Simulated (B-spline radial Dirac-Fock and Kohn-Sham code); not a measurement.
Model: relaxed Dirac-Fock hole states (ΔSCF) with Breit and QED corrections and a finite nucleus. Program: a B-spline atomic structure program. Correlation energy is missing from these numbers.

Question: Identify the element and charge state from the binding energies below (tabulated ground configuration; the least bound level is included).

```
level  binding energy (eV)
    K             129400.7
   L3              20117.4
   M2               7063.6
   N2               2576.2
   N3               2271.6
   N4               1984.7
   O1               1329.3
```

Answer: Cm³⁵⁺: Z = 96 with 61 electrons, [Kr] 4d10 4f14 5s1. The hydrogen-like estimate √(E/Ry) = 97.5 for the K level lies 1.5 above Z (screening lowers it, relativity raises it); the outermost level, at 1329.3 eV, points to the charge.

Question: Identify the element and charge state from the binding energies below (tabulated ground configuration; the least bound level is included).

```csv
level,binding energy (eV)
1s,157877.4
2s,37545.9
2p1/2,36662.4
3s,14896.4
3p,13388.3
```

Answer: No⁸⁶⁺: Z = 102 with 16 electrons, [Ne] 3s2 3p4. The hydrogen-like estimate √(E/Ry) = 107.7 for the K level lies 5.7 above Z (screening lowers it, relativity raises it); the outermost level, at 13388.3 eV, points to the charge.

Question: Identify the element and charge state from the binding energies below (tabulated ground configuration; the least bound level is included).

| level | binding energy (eV) |
| --- | --- |
| 1s | 137693.4 |
| 2s | 34612.7 |
| 2p | 31088.9 |

Answer: Am⁹⁰⁺: Z = 95 with 5 electrons, [He] 2s2 2p1. The hydrogen-like estimate √(E/Ry) = 100.6 for the K level lies 5.6 above Z (screening lowers it, relativity raises it); the outermost level, at 31088.9 eV, points to the charge.

Question: Identify the element and charge state from the binding energies below (tabulated ground configuration; the least bound level is included).

```
level  binding energy (eV)
    K              71982.8
   L2              12265.6
   M1               3240.9
   N1                925.4
   N4                568.3
   N5                554.6
 N6,7                329.6
```

Answer: Re¹⁴⁺: Z = 75 with 61 electrons, [Kr] 4d10 4f13 5s2. The hydrogen-like estimate √(E/Ry) = 72.7 for the K level lies 2.3 below Z (screening lowers it, relativity raises it); the outermost level, at 329.6 eV, points to the charge.

Values without a named source are computed, but for edge energies of neutral atoms, which are taken from tables.
